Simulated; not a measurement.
The numbers below are computed, except where a source is named.
Lr4+, configuration [Xe] 4f14 5d10 5f13 6s1 6p6 6d1 (not the ground configuration).

Level of theory: scalar-relativistic Kohn-Sham, r2SCAN, spin-polarised, spherical densities, finite nucleus; open shells are filled with parallel spins first (spin-orbit coupling, left out, can overturn this in heavy ions); meta-GGA in the generalised Kohn-Sham scheme; Fermi nuclear charge, rms radius 5.95 fm (estimated from 0.836 A^(1/3) + 0.57 fm) (a radial shooting solver on a logarithmic mesh with Libxc functionals).

Energy parts (eV):
part                       energy
total                 -1020168.70
kinetic                1268250.63
electron-nucleus      -2641013.39
Hartree                 368383.29
exchange-correlation    -15789.23

Orbitals (lengths in bohr, moments of r in powers of bohr; <r^-3> diverges for s and p1/2; r(90%) holds 90 % of the orbital's charge):
orbital  occ.  eigenvalue (eV)  r(90%)  <r^-3>
1s up       1        -153958.6  0.0215       -
1s down     1        -153958.5  0.0215       -
2s up       1        -30205.64  0.0753       -
2s down     1        -30205.54  0.0753       -
2p up       3        -23931.61  0.0761   78170
2p down     3        -23931.51  0.0761   78170
3s up       1        -7945.689   0.183       -
3s down     1        -7945.374   0.183       -
3p up       3        -6242.671   0.196   19880
3p down     3        -6242.333   0.196   19880
3d up       5        -5015.022   0.186    1955
3d down     5        -5014.721   0.186    1955
4s up       1        -2197.489   0.379       -
4s down     1        -2197.199   0.379       -
4p up       3        -1642.695   0.420    5550
4p down     3        -1642.451   0.420    5549
4d up       5        -1172.454   0.443   508.6
4d down     5        -1172.162   0.443   508.6
4f up       7        -707.0033   0.443   117.8
4f down     7        -706.6090   0.443   117.8
5s up       1        -553.5866   0.756       -
5s down     1        -552.6055   0.755       -
5p up       3        -375.2858   0.866    1448
5p down     3        -374.1208   0.865    1451
5d up       5        -211.3783    1.01   113.6
5d down     5        -209.9387    1.01   114.1
6s up       1        -119.5889    1.63       -
6s down     0        -116.9656    1.64       -
6p up       3         -75.4887    2.03   249.4
6p down     3         -73.1941    2.04   245.3
5f up       7         -60.6645    1.46   15.82
5f down     6         -58.8611    1.46   15.97
6d up       1         -38.0576    2.88   12.26
7s up       0         -36.3391    3.61       -
6d down     0         -36.3171    2.90   11.88
7s down     0         -34.8314    3.65       -
7p up       0         -26.1444    4.52   47.60

The highest occupied level is 6d up at -38.058 eV. The configuration is held as typed, so some empty levels lie below it. Summed over all electrons, <r^2> = 45.20 bohr^2, which gives a Langevin (diamagnetic) susceptibility term of -35.8 x 10^-6 cm^3/mol.

The run behind this took 0.45 s on one thread of Arm Neoverse N1. The host was shared, so the time is rough.
